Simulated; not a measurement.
Calculated with an electronic-structure code (gas phase, PBE0-D4/def2-TZVP geometries, no zero-point term in ΔE). CCSD(T)/CBS adds triple-zeta CCSD(T) − MP2 to the extrapolated MP2 energy (def2 sets, frozen cores). This one scheme is used for every species. DFT in def2-TZVPP. B3LYP here is the variant with VWN-RPA as its local correlation; programs differ in this. No spin–orbit coupling; open shells (•) take unrestricted orbitals. One conformer a species, not always the lowest.

Consider the homolysis of the N–Si bond: `CN([SiH2]F)[SiH2]F` → `C[N][SiH2]F`• + `F[SiH2]`•.

(1) What is ΔE at CCSD(T)/CBS? (Best estimate.)

(2) What do these levels give: PBE-D4, PBE0-D4, B3LYP-D4, ωB97X-V, ωB97M-V, B2PLYP, r2SCAN, B3LYP, CCSD(T)/def2-TZVPP, HF/def2-QZVPP, MP2/CBS(def2), CCSD/CBS(def2)? (Best estimate.)

Largest T1 diagnostic among the species: 0.015.

Answers

(1) Computed: +119.4 kcal/mol.

(2) Computed: PBE-D4 109.4, PBE0-D4 111.6, B3LYP-D4 110.6, ωB97X-V 115.9, ωB97M-V 117.7, B2PLYP 112.4, r2SCAN 107.5, B3LYP 105.9, CCSD(T)/def2-TZVPP 116.6, HF/def2-QZVPP 87.5, MP2/CBS(def2) 126.5, CCSD/CBS(def2) 117.1 kcal/mol.

The D4 term adds +4.8 kcal/mol with B3LYP and +2.6 kcal/mol with PBE0; it sums over pairs of atoms, weighted by their polarisabilities, and B3LYP, whose exchange is more repulsive, gets the larger term. From PBE to PBE0 (25 % exact exchange), in def2-TZVPP and without D4, ΔE moves by +2.6 kcal/mol.

Wall-clock times of runs on species here (4 to 13 atoms): PBE-D4/def2-TZVPP single point (3 runs), 3 to 13 s each on 2 to 4 threads, plus one NVIDIA H100 GPU for one of the runs; PBE0-D4/def2-TZVP vibrational analysis (2 runs), 20 to 72 s each on 2 to 4 threads. They ran on AMD EPYC 7R13 or Arm Neoverse V2 (where recorded). Some hosts and some GPUs were shared with other jobs. The program was a development build.
